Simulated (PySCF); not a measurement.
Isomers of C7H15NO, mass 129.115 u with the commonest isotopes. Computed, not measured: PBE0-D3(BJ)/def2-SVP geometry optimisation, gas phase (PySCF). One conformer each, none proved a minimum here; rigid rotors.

Problem. Order these by radius of gyration √(Σ m r²/M), largest first.
A. `[CH3:1][CH2:2][CH2:3][CH2:4][N:5]([CH3:6])[C:7]([CH3:8])=[O:9]` with C1–C2–C3–C4 180°, C2–C3–C4–N5 -178°, C3–C4–N5–C6 83°, C4–N5–C7–C8 -3°
B. `[CH3:1][CH2:2][CH2:3][N:4]([CH3:5])[C:6](=[O:7])[CH2:8][CH3:9]` with C1–C2–C3–N4 56°, C2–C3–N4–C5 67°, C3–N4–C6–O7 -5°, N4–C6–C8–C9 -178°
C. `[CH2:1]=[N:2][C:3]([CH3:4])([CH3:5])[O:6][CH:7]([CH3:8])[CH3:9]` with C1–N2–C3–C4 103°, N2–C3–O6–C7 -77°, C3–O6–C7–C8 143°

Solution. A (2.505 Å), B (2.216 Å), C (2.078 Å).

Problem. Order these by out-of-plane moment Σ m c² = (Ia + Ib − Ic)/2, smallest first.
A. `[CH3:1][CH2:2][C:3](=[O:4])[N:5]([CH2:6][CH3:7])[CH2:8][CH3:9]` with C1–C2–C3–O4 6°, C2–C3–N5–C6 0°, C3–N5–C6–C7 95°, C3–N5–C8–C9 88° (N,N-diethylpropionamide)
B. `[CH3:1][CH2:2][CH2:3][N:4]([CH3:5])[C:6](=[O:7])[CH2:8][CH3:9]` with C1–C2–C3–N4 56°, C2–C3–N4–C5 67°, C3–N4–C6–O7 -5°, N4–C6–C8–C9 -178°
C. `[CH2:1]=[N:2][C:3]([CH3:4])([CH3:5])[O:6][CH:7]([CH3:8])[CH3:9]` with C1–N2–C3–C4 103°, N2–C3–O6–C7 -77°, C3–O6–C7–C8 143°
D. `[CH3:1][CH2:2][CH2:3][CH2:4][N:5]([CH3:6])[C:7]([CH3:8])=[O:9]` with C1–C2–C3–C4 180°, C2–C3–C4–N5 -178°, C3–C4–N5–C6 83°, C4–N5–C7–C8 -3°

Solution. A (35.81 u·Å²), D (36.95 u·Å²), B (63.17 u·Å²), C (65.79 u·Å²).

Problem. Order these by dipole moment, largest first.
A. `[CH3:1][CH2:2][C:3](=[O:4])[N:5]([CH2:6][CH3:7])[CH2:8][CH3:9]` with C1–C2–C3–O4 6°, C2–C3–N5–C6 0°, C3–N5–C6–C7 95°, C3–N5–C8–C9 88°
B. `[CH2:1]=[N:2][C:3]([CH3:4])([CH3:5])[O:6][CH:7]([CH3:8])[CH3:9]` with C1–N2–C3–C4 103°, N2–C3–O6–C7 -77°, C3–O6–C7–C8 143°
C. `[CH3:1][CH2:2][CH2:3][N:4]([CH3:5])[C:6](=[O:7])[CH2:8][CH3:9]` with C1–C2–C3–N4 56°, C2–C3–N4–C5 67°, C3–N4–C6–O7 -5°, N4–C6–C8–C9 -178°
D. `[CH3:1][CH2:2][CH2:3][CH2:4][N:5]([CH3:6])[C:7]([CH3:8])=[O:9]` with C1–C2–C3–C4 180°, C2–C3–C4–N5 -178°, C3–C4–N5–C6 83°, C4–N5–C7–C8 -3°

Solution. D (3.88 D), A (3.57 D), C (3.44 D), B (1.20 D).

```csv
SMILES,point group,Ia (u·Å²),Ib (u·Å²),Ic (u·Å²),κ,μa (D),μb (D),μc (D)
CCCN(C)C(=O)CC,C1,197.82,499.11,570.59,-0.85,0.99,3.01,1.36
C=NC(C)(C)OC(C)C,C1,230.87,392.54,491.82,-0.55,1.15,0.08,0.32
CCCCN(C)C(C)=O,C1,168.41,678.48,772.99,-0.92,3.62,0.01,1.40
CCC(=O)N(CC)CC,C1,261.35,414.86,604.58,-0.30,1.63,2.94,1.18
```

Run times: 4 timed runs behind this (PBE0-D3(BJ)/def2-SVP geometry optimisation; inputs of 24 atoms) took 3.7 to 8.5 min of wall time each, on one thread of various AMD EPYC, Arm Neoverse and Intel Xeon processors. The hosts were shared with other jobs, which can slow a run.
